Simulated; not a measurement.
Reaction (cleavage of the Si–Si bond): `[AlH2][SiH2][SiH]1C[SiH2]1` + H₂S → `[AlH2][SiH2]S` + `C1[SiH2][SiH2]1`

Isolated molecules relaxed with PBE0-D4/def2-TZVP; ΔE leaves out vibrations. CBS: MP2 limit from def2 TZ/QZ plus the TZ coupled-cluster correction, frozen cores. This one scheme is used for every species. One conformer a species, not always the lowest. Close contacts that the SMILES don't draw, and that count in the energies: H···Al 1.99 Å in `[AlH2][SiH2][SiH]1C[SiH2]1`.

```csv
level,ΔE (eV)
MP2/def2-QZVPP,-0.17
MP2/CBS(def2),-0.17
```

Task: What does CCSD(T)/CBS give? (An estimate is asked.)

Result: Computed: -0.14 eV. The listed levels differ from it by -0.03, -0.03 eV.

Largest T1 diagnostic among the species: 0.014.

In def2-TZVPP, CCSD(T) changes the Hartree–Fock value by +0.50 eV (the triples alone add +0.08 eV) and MP2 changes it by +0.46 eV. The D4 term adds +0.16 eV with B3LYP and +0.09 eV with PBE0; it sums over pairs of atoms, weighted by their polarisabilities, and B3LYP, whose exchange is more repulsive, gets the larger term.

B3LYP here is the variant with VWN-RPA as its local correlation; programs differ in this.

CCSD(T)/CBS has its own doubt, a few kJ/mol and more with outer-core shells, so smaller differences from it don't rank the levels.

Wall times of runs on species here (3 to 14 atoms): PBE0-D4/def2-TZVPP single point (4 runs), 0.25 to 4.1 s each on 2 to 4 threads; PBE0-D4/def2-TZVP vibrational analysis (3 runs), 2.9 to 91 s each on 2 threads. They ran on various AMD EPYC and Arm Neoverse processors (where recorded). Some hosts were shared, and the program was a development build.
